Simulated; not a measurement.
The numbers below are computed, except where a source is named.
Species: Hf IX. Configuration: [Kr] 4d9 4f11 5s2 5p6 (not the ground configuration).

Level of theory: scalar-relativistic Kohn-Sham, BLYP, spin-polarised, spherical densities, finite nucleus; open shells are filled with parallel spins first (spin-orbit coupling, left out, can overturn this in heavy ions); Fermi nuclear charge, rms radius 5.347 fm (a radial shooting solver on a logarithmic mesh with Libxc functionals).

Energy parts (hartree):
total: -15051.3004
kinetic: 16490.2274
electron-nucleus: -36767.3249
Hartree: 5528.1106
exchange-correlation: -302.3136

Orbitals (lengths in bohr, moments of r in powers of bohr):
orbital  occ.  eigenvalue (hartree)  <1/r>      <r>       <r^4>
1s up       1             -2404.606  83.78  0.01899   6.623e-07
1s down     1             -2404.605  83.78  0.01899   6.623e-07
2s up       1             -416.2493  19.56  0.08038   0.0001007
2s down     1             -416.2211  19.56  0.08038   0.0001007
2p up       3             -366.3105  17.85  0.07172  0.00007815
2p down     3             -366.2878  17.85  0.07172  0.00007813
3s up       1             -99.48617  7.237   0.2087    0.003733
3s down     1             -99.40539  7.241   0.2086    0.003725
3p up       3             -84.56368  6.712   0.2085    0.003986
3p down     3             -84.48139  6.715   0.2084    0.003976
3d up       5             -66.88022  6.350   0.1890    0.003091
3d down     5             -66.80641  6.353   0.1889    0.003081
4s up       1             -24.66123  3.095   0.4646     0.08560
4s down     1             -24.47589  3.092   0.4649     0.08591
4p up       3             -19.71157  2.828   0.4917      0.1117
4p down     3             -19.53191  2.825   0.4923      0.1124
4d up       5             -13.31107  2.532   0.5224      0.1576
4d down     4             -13.13767  2.526   0.5236      0.1597
5s up       1              -7.11033  1.305    1.032       1.996
5s down     1              -7.05281  1.296    1.038       2.038
4f up       7              -6.16625  2.114   0.5810      0.3339
4f down     4              -6.00646  2.102   0.5864      0.3524
5p up       3              -5.70545  1.151    1.150       3.137
5p down     3              -5.66265  1.143    1.157       3.209

The highest occupied level is 5p down at -154.09 eV. The electron density at the nucleus is 1.283e+06 e/bohr^3 (large components only). Spin moment in Bohr magnetons: 4. The spin density at the nucleus is 0.22 e/bohr^3 (1s -0.45, 2s -5.75, 3s -15.79, 4s 7.86, 5s 14.34). Summed over all electrons, <r^2> = 21.71 bohr^2, which gives a Langevin (diamagnetic) susceptibility term of -17.2 x 10^-6 cm^3/mol. The density falls to 0.001 e/bohr^3 at r = 2.50 bohr.

Time and hardware: the calculation behind this took 0.32 s of wall time on one thread (processor not recorded).
